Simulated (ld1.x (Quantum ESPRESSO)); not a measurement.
## Building the PAW potential for argon (Ar) (Wu–Cohen, scalar-relativistic).

ld1.x (Quantum ESPRESSO) 7.5 input, shortened:

```
&input
   title='Ar', zed=18., rel=1, dft='WC', iswitch=3,
   config='[Ne] 3s2 3p6'
 /
 &inputp
   pseudotype=3, lpaw=.true., tm=.true., lloc=-2, rcloc=1.20,
   nlcc=.true., new_core_ps=.true.,
   which_augfun='PSQ', rmatch_augfun_nc=.true.
 /
4
3S  1  0   2.00   0.00  0.75  1.00  0.0
3S  1  0   0.00  -1.50  0.75  1.00  0.0
3P  2  1   6.00   0.00  1.25  1.45  0.0
3P  2  1   0.00   1.65  1.25  1.45  0.0
 &test
   configts(1)='3s2 3p6'
 /
```

Calculated quality:

```
Cutoffs needed                            : 40 Ry and 80 Ry (the cutoffs (Ry, on a coarse ladder) from which the occupation-weighted sum of valence levels, in a spherical-Bessel basis at the reference potential, stays within 10 and 1 mRy of its value at 400 Ry)
Ghost test                                : ghost state, extra bound levels that the all-electron valence spectrum of the same l lacks: s at -116.3 eV; a true bound ghost makes a file unfit for plane-wave use (spherical-Bessel basis up to 400 Ry, 20 bohr box)
Largest excitation error                  : -71 meV (all-electron minus pseudo) for 3s2 3p2, out of 6 test configurations
Lowest eigenvalue of the overlap operator : 0.61 (s channel)
Density cutoff estimated by the generator : 331 Ry
```

Generation and tests took about 1.4 s on one core of a shared server CPU.
